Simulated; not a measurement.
Relaxation of C₂H₈AlCl (12 atoms, charge 0, multiplicity 1), to a largest force component of 0.03 eV/Å in at most 50 steps.

Level of theory: RHF/6-31G*.

```xyz
12
Properties=species:S:1:pos:R:3:forces:R:3
Al 0.000 -0.166 -0.052 0.00 -0.28 0.84
Cl 0.000 -0.447 2.132 -0.02 -0.23 -0.76
C 1.751 -0.101 -0.926 0.02 0.08 0.01
H 2.147 -1.097 -1.117 -0.02 -0.03 0.02
H 1.693 0.408 -1.885 0.02 0.00 -0.01
H 2.484 0.419 -0.314 0.02 -0.02 -0.02
C -1.749 -0.072 -0.928 -0.01 0.05 0.02
H -2.311 -0.998 -0.831 0.02 -0.03 0.04
H -2.364 0.712 -0.492 -0.03 0.00 -0.01
H -1.648 0.137 -1.989 -0.02 0.02 -0.04
H 0.086 2.461 0.799 0.04 0.95 -1.01
H 0.064 2.009 1.336 -0.03 -0.52 0.92
```

Where does it end, and by what steps?

The forces met the threshold. After 7 steps the energy has fallen by 0.193 eV; H12 moved furthest, 0.97 Å.

```json
{"step": "0", "energy less start (eV)": "0.0000", "largest force component (eV/Å)": "1.006", "accepted": "yes"}
{"step": "1", "energy less start (eV)": "-0.1361", "largest force component (eV/Å)": "0.425", "accepted": "yes"}
{"step": "2", "energy less start (eV)": "-0.1670", "largest force component (eV/Å)": "0.367", "accepted": "yes"}
{"step": "3", "energy less start (eV)": "-0.1844", "largest force component (eV/Å)": "0.151", "accepted": "yes"}
{"step": "4", "energy less start (eV)": "-0.1903", "largest force component (eV/Å)": "0.032", "accepted": "yes"}
{"step": "5", "energy less start (eV)": "-0.1922", "largest force component (eV/Å)": "0.051", "accepted": "yes"}
{"step": "6", "energy less start (eV)": "-0.1931", "largest force component (eV/Å)": "0.044", "accepted": "yes"}
{"step": "7", "energy less start (eV)": "-0.1934", "largest force component (eV/Å)": "0.015", "accepted": "yes"}
```

```xyz
12
Properties=species:S:1:pos:R:3
Al -0.004 -0.412 -0.116
Cl -0.019 -0.912 1.954
C 1.755 -0.239 -0.970
H 2.151 -1.219 -1.234
H 1.714 0.345 -1.886
H 2.483 0.223 -0.308
C -1.757 -0.209 -0.975
H -2.315 -1.143 -0.949
H -2.367 0.528 -0.455
H -1.680 0.099 -2.014
H 0.104 3.286 1.028
H 0.089 2.919 1.659
```

Whether the end is a true minimum wasn't checked by a vibrational analysis.

The run took 20 s on 1 thread of Arm Neoverse V1 (shared host), peak memory 0.16 GiB.
